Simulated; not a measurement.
`S[SiH2][GaH2]` + `[SiH3]CC[SiH3]` → `[SiH3]CC[SiH2][SiH2][GaH2]` + H₂S  (formal exchange of groups at the Si–S bond)

Gas-phase electronic energies from the program, PBE0-D4/def2-TZVP geometries. CCSD(T)/CBS is the MP2 limit (def2-TZVPP, def2-QZVPP) plus CCSD(T) − MP2 in def2-TZVPP, frozen cores. This one scheme is used for every species. DFT in def2-TZVPP. For Ga outer-core shells are correlated without core-valence functions, which leaves a few kJ/mol of doubt a bond. Scalar relativity is left out up to krypton. One conformer a species, not always the lowest. Close contacts that the SMILES don't draw, and that count in the energies: H···Ga 2.03 Å in `[SiH3]CC[SiH2][SiH2][GaH2]`.

CCSD(T)/CBS gives +0.23 eV.

**Question.** Another level gave +0.28 eV. Which?
A. HF/def2-TZVPP
B. PBE0/def2-TZVPP
C. B2PLYP/def2-TZVPP
D. PBE0-D4/def2-TZVPP

**Answer.** B. PBE0 0.28, B2PLYP 0.41, PBE0-D4 0.13, HF/def2-TZVPP 0.76 eV.

Largest T1 diagnostic among the species: 0.013.

The D4 term adds −0.26 eV with B3LYP and −0.15 eV with PBE0; it sums over pairs of atoms, weighted by their polarisabilities, and B3LYP, whose exchange is more repulsive, gets the larger term. In def2-TZVPP, CCSD(T) changes the Hartree–Fock value by −0.55 eV (the triples alone add −0.07 eV) and MP2 changes it by −0.49 eV.

B3LYP here is the variant with VWN-RPA as its local correlation; programs differ in this.

CCSD(T)/CBS has its own doubt, a few kJ/mol and more with outer-core shells, so smaller differences from it don't rank the levels.

Wall-clock times of runs on species here (3 to 19 atoms): PBE0-D4/def2-TZVPP single point (4 runs), 0.25 to 2.9 s each on 2 to 4 threads, plus one NVIDIA H100 GPU for one of the runs; PBE0-D4/def2-TZVP vibrational analysis (2 runs), 2.9 to 56 s each on 2 threads. They ran on various AMD EPYC processors (where recorded). Some hosts and some GPUs were shared, and the program was a development build.
